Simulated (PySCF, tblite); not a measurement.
Isomers of C10H8. All values are computed: GFN2-xTB (tblite) harmonic vibrations without scaling, gas phase. Errors from tens to a few hundred cm⁻¹ against measured bands are possible. One conformer each.

Electronic energies: PBE0/pcSseg-1 single points on the GFN2-xTB geometries (PySCF, gas phase).

```
                              SMILES  electronic energy, lowest = 0 (kJ/mol)
                    C#CC#CC1=CCC=CC1                                   183.0
                   C#Cc1ccc2c(c1C)C2                                   178.9
C#C[C@@]12C=C[C@H]3C=C[C@@H]1[C@H]32                                   154.0
                    C#Cc1cccc(C=C)c1                                     0.0
```

Task: How do GFN2-xTB zero-point energies change the relative energies?

Result: 
```tsv
SMILES	ZPE (kJ/mol)	of it from modes above 1550 cm⁻¹	electronic (kJ/mol)	with ZPE, lowest = 0 (kJ/mol)	lowest mode (cm⁻¹)	rings
C#Cc1cccc(C=C)c1	362.2	192.1	0.0	0.0	40	1
C#C[C@@]12C=C[C@H]3C=C[C@@H]1[C@H]32	367.2	183.0	154.0	159.0	120	3
C#Cc1ccc2c(c1C)C2	361.9	181.3	178.9	178.6	81	2
C#CC#CC1=CCC=CC1	359.4	192.4	183.0	180.2	21	1
```

The zero-point energies span 7.8 kJ/mol, from `C#CC#CC1=CCC=CC1` to `C#C[C@@]12C=C[C@H]3C=C[C@@H]1[C@H]32`. The order is unchanged.

Task: And how do the electronic energies of GFN2-xTB itself compare?

Result: `C#Cc1cccc(C=C)c1` 0.0; `C#C[C@@]12C=C[C@H]3C=C[C@@H]1[C@H]32` 51.8; `C#Cc1ccc2c(c1C)C2` 128.3; `C#CC#CC1=CCC=CC1` 144.6 kJ/mol, lowest = 0. Against the energies above, taken from the same isomer `C#Cc1cccc(C=C)c1`, the largest difference is 102.2 kJ/mol.

Task: What do entropy and thermal enthalpy add at 298.15 K and 1 bar (rigid rotor, harmonic oscillator, one conformer each)?

Result: 
```json
{"SMILES": "C#Cc1cccc(C=C)c1", "point group": "C1", "symmetry number": "1", "S (J/(mol K))": "397.9", "H − H(0) (kJ/mol)": "27.01", "ZPE + H − H(0) − TS (kJ/mol)": "270.6"}
{"SMILES": "C#C[C@@]12C=C[C@H]3C=C[C@@H]1[C@H]32", "point group": "C1", "symmetry number": "1", "S (J/(mol K))": "359.1", "H − H(0) (kJ/mol)": "22.93", "ZPE + H − H(0) − TS (kJ/mol)": "283.1"}
{"SMILES": "C#Cc1ccc2c(c1C)C2", "point group": "Cs", "symmetry number": "1", "S (J/(mol K))": "394.1", "H − H(0) (kJ/mol)": "27.29", "ZPE + H − H(0) − TS (kJ/mol)": "271.7"}
```

Not tabulated: `C#CC#CC1=CCC=CC1` (lowest mode only 21 cm⁻¹).

Wall time of the runs with 18 atoms in the input: PBE0/pcSseg-1 NMR shielding in PySCF (4 runs), 18 s to 2.1 min each. They ran on one thread of various AMD EPYC, Arm Neoverse and Intel Xeon processors. The times give a sense of scale. The hosts were shared, so the times are rough.
